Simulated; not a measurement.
Charge is removed step by step from the 6p1/2 level of the californium ion Cf13+, starting from [Hg] 5f3 6p(1/2: 2, 3/2: 0). Calculated with a radial shooting solver on a logarithmic mesh with Libxc functionals: Dirac Kohn-Sham, PBE, spin-unpolarised, spherical densities, point nucleus; open shells fill j = l - 1/2 first.

removed (e)  E - E(0) (eV)  eigenvalue (eV)  E minus straight line (eV)
0                    0.000          -230.24                       0.000
0.25                58.136          -234.85                      -1.737
0.5                 117.43          -239.48                      -2.319
0.75                177.88          -244.13                      -1.741
1                   239.49          -248.79                       0.000

Removing the whole electron costs 239.49 eV by Delta-SCF, against 230.24 eV from minus the eigenvalue at the starting occupation. Slater's transition state (half an electron removed) gives 239.48 eV. Integrating minus the eigenvalue over the occupation (Janak's theorem) gives 239.49 eV. The mean slope of the eigenvalue, de/dn, is 18.6 eV per electron. Ionisation energy of Cf13+ in the NIST Atomic Spectra Database: 247 eV (theoretical).

Beside tabulated values, note that spin-unpolarised runs miss the spin-polarisation part of the exchange energy of open shells.

Run times: 5 timed runs behind this took 0.19 s of wall time each, on one thread (processor not recorded).
